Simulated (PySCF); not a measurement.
Match the calculated data to a structure.

All candidates are CH12OSi5.

* NMR, other nuclei: isotropic shieldings of nuclei other than C and H, by class: 343 (1 O), 374 (1 Si), 377 (1 Si), 449 (1 Si), 477 (1 Si), 493 (1 Si) ppm [GIAO PBE0/pcSseg-1]
* 13C NMR: chemical shifts (computed TMS as zero) by class: -7.9 (1 C) ppm [GIAO PBE0/pcSseg-1]
* 1H NMR: chemical shifts (computed TMS as zero) by class: 5.75 (1 H), 5.71 (1 H), 5.67 (1 H), 5.66 (1 H), 4.06 (1 H), 3.84 (1 H), 3.66 (1 H), 3.29 (1 H), 3.26 (1 H), 0.13 (3 H) ppm [GIAO PBE0/pcSseg-1]
* Rotational structure: rotational constants A, B, C: 1.255, 0.832, 0.528 GHz [GFN2-xTB]
* Dipole: 1.03 D [PBE0/pcSseg-1]

Electronic properties: PySCF, gas phase, density fitting. Levels stand in brackets. Geometry: GFN2-xTB, one conformer, isolated molecule. NMR values are class means; diastereotopic atoms form classes of their own.

Question: Which candidate is it?
A. `C[Si@@H]1[SiH2][SiH2][Si@@H](O)[SiH2]1`
B. `C[Si@@H]1[SiH2][SiH2][Si@H](O)[SiH2]1`
C. `C[Si@H]1[SiH2]O[SiH2][SiH2][SiH2]1`
D. `C[SiH]1[SiH2][SiH2]O[SiH2][SiH2]1`
E. `C[Si@H]1[SiH2][Si@H](O[SiH3])[SiH2]1`

Answer: C. It is `C[Si@H]1[SiH2]O[SiH2][SiH2][SiH2]1`. Numbering: `[CH3:1][Si@H:2]1[SiH2:3][O:4][SiH2:5][SiH2:6][SiH2:7]1`. Its formula, CH12OSi5, gives 1 degree of unsaturation: 1 ring and 0 π bonds in the structure found. The one carbon: Si-methyl carbon [C1] (-7.9 ppm). Hydrogen classes from least to most shielded: 1 H on an oxygen-bound silicon, Si3 (5.75 ppm), 1 H on an oxygen-bound silicon, Si5 (5.71 ppm), 1 H on an oxygen-bound silicon, Si5 (5.67 ppm), 1 H on an oxygen-bound silicon, Si3 (5.66 ppm), 1 H on an SiH silicon, Si2 (4.06 ppm), 1 H on an SiH2 silicon, Si7 (3.84 ppm), 1 H on an SiH2 silicon, Si7 (3.66 ppm), 1 H on an SiH2 silicon, Si6 (3.29 ppm), 1 H on an SiH2 silicon, Si6 (3.26 ppm), 3 H on an Si-methyl carbon, C1 (0.13 ppm). The other shieldings belong to: 343 ppm, siloxane oxygen [O4]; 374 ppm, oxygen-bound silicon [Si3]; 377 ppm, oxygen-bound silicon [Si5]; 449 ppm, SiH silicon [Si2]; 477 ppm, SiH2 silicon [Si7]; 493 ppm, SiH2 silicon [Si6]. The optimised geometry has point group C1 and is an asymmetric top.

The others, at the same levels:
- `C[SiH]1[SiH2][SiH2]O[SiH2][SiH2]1` fails: its computed 1H shifts are 5.75 (2 H), 5.74 (2 H), 4.48 (1 H), 3.50 (2 H), 3.11 (2 H), 0.49 (3 H) ppm, rotational constant A is 1.068 GHz (against 1.255 GHz) and smallest rotational constant is 0.592 GHz (against 0.528 GHz).
- `C[Si@H]1[SiH2][Si@H](O[SiH3])[SiH2]1` fails: its computed 1H shifts are 6.72 (1 H), 5.02 (3 H), 4.88 (1 H), 4.50 (2 H), 3.99 (2 H), 0.40 (3 H) ppm and rotational constant A is 1.678 GHz (against 1.255 GHz).
- `C[Si@@H]1[SiH2][SiH2][Si@H](O)[SiH2]1` fails: its computed 1H shifts are 6.47 (1 H), 4.32 (1 H), 3.53 (1 H), 3.51 (1 H), 3.47 (1 H), 3.44 (1 H), 3.18 (1 H), 3.18 (1 H), 0.42 (3 H), -0.04 (1 H) ppm, rotational constant A is 1.114 GHz (against 1.255 GHz) and smallest rotational constant is 0.622 GHz (against 0.528 GHz).
- `C[Si@@H]1[SiH2][SiH2][Si@@H](O)[SiH2]1` fails: its computed 1H shifts are 6.48 (1 H), 4.38 (1 H), 3.70 (1 H), 3.68 (1 H), 3.46 (1 H), 3.43 (1 H), 3.20 (1 H), 3.16 (1 H), 0.22 (3 H), -0.08 (1 H) ppm and smallest rotational constant is 0.574 GHz (against 0.528 GHz).

Each candidate is one conformer, not necessarily the lowest. The conformers computed, where there is a choice (atom-mapped SMILES and torsion angles):
- `[CH3:1][Si@H:2]1[SiH2:3][Si@H:4]([O:5][SiH3:6])[SiH2:7]1`: Si3–Si4–O5–Si6 -49°

The conformers of `C[Si@H]1[SiH2]O[SiH2][SiH2][SiH2]1`, `C[SiH]1[SiH2][SiH2]O[SiH2][SiH2]1`, `C[Si@@H]1[SiH2][SiH2][Si@H](O)[SiH2]1` and `C[Si@@H]1[SiH2][SiH2][Si@@H](O)[SiH2]1` aren't listed.

Cost: 4 timed runs behind this (PBE0/pcSseg-1 NMR shielding; inputs of 19 atoms) took 45 s to 2.1 min of wall time each, on one thread of AMD EPYC or Arm Neoverse V1. The hosts were shared with other jobs, which can slow a run.
